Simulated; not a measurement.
Correlation energies from several functionals, in hartree. Species: Mn+ [Ar] 3d5 4s1; Ca2+ [Ar]; Ra+ [Rn] 7s1; Bi [Hg] 6p3; N3+ [He] 2s2. All-electron calculation, non-relativistic Kohn-Sham, exchange-only PBE, spin-polarised, spherical densities, point nucleus. Program: a radial shooting solver on a logarithmic mesh with Libxc functionals. Every spin shell is full or empty, so the densities are truly spherical. Functionals are evaluated on that one density, not self-consistently.

functional,Mn+,Ca2+,Ra+,Bi,N3+
PW92,-1.9958,-1.5120,-9.1456,-8.6246,-0.29199
VWN5,-2.0059,-1.5190,-9.1818,-8.6599,-0.29329
PZ,-1.9843,-1.5092,-9.1564,-8.6309,-0.29158
Wigner,-1.1257,-0.94658,-4.6784,-4.4144,-0.20351
Chachiyo,-1.9573,-1.4861,-9.0492,-8.5303,-0.28607
PBEsol,-1.1680,-0.85738,-6.0428,-5.6938,-0.12162
LYP,-1.0386,-0.78856,-4.7311,-4.4745,-0.12007
PW91,-1.1063,-0.81065,-5.7948,-5.4571,-0.11295
AM05,-1.8310,-1.3763,-8.6300,-8.1333,-0.25611
OP (B88),-0.99795,-0.76738,-4.6411,-4.3832,-0.12841
TPSS,-1.0135,-0.74365,-5.3988,-5.0837,-0.10030
SCAN,-1.0178,-0.72399,-5.4374,-5.1200,-0.099890
r2SCAN,-1.0259,-0.73126,-5.4580,-5.1377,-0.10021
B95,-1.1961,-0.87833,-6.7345,-6.3059,-0.12475
Tao-Mo,-0.95338,-0.68506,-5.2848,-4.9729,-0.076972

Cost: 5 timed runs behind this needed 0.05 to 0.24 s of wall time each (median 0.13 s), on one thread (processor not recorded).
